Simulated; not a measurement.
All-electron atom: the radium ion Ra3+ in [Hg] 6p5 (the NIST ground configuration).

Calculated with a radial shooting solver on a logarithmic mesh with Libxc functionals: non-relativistic Kohn-Sham, PBEsol, spin-unpolarised, spherical densities, point nucleus; relativity is left out, which matters for an element this heavy.

Energy parts (eV):
| part | energy |
|---|---|
| total | -628351.22 |
| kinetic | 628206.91 |
| electron-nucleus | -1489823.47 |
| Hartree | 244137.75 |
| exchange-correlation | -10872.42 |

Orbitals (lengths in bohr, moments of r in powers of bohr; <r^-3> diverges for s and p1/2):
orbital  occ.  eigenvalue (eV)   <1/r>  <r^-3>
1s          2        -91560.42   87.43       -
2s          2        -15731.20   20.69       -
2p          6        -15195.34   20.73   24470
3s          2        -3905.498   8.106       -
3p          6        -3645.975   8.069    5477
3d         10        -3160.861   8.015   990.9
4s          2        -963.5775   3.631       -
4p          6        -846.0970   3.552    1376
4d         10        -627.7164   3.393   226.2
4f         14        -327.3751   3.132   55.91
5s          2        -217.5337   1.641       -
5p          6        -174.1240   1.548   304.3
5d         10         -99.7487   1.334   39.81
5f          0         -22.8740  0.8035   3.717
6s          2         -50.3191  0.6995       -
6p          5         -38.4458  0.6223   49.98
7s          0         -17.8062  0.3279       -

The highest occupied level is 6p at -38.446 eV. Summed over all electrons, <r^2> = 54.43 bohr^2, which gives a Langevin (diamagnetic) susceptibility term of -43.1 x 10^-6 cm^3/mol. The electron density at the nucleus is 4.908e+05 e/bohr^3. Virial ratio -V/T = 2.00023.

The calculation behind this took 0.13 s on one thread (processor not recorded).
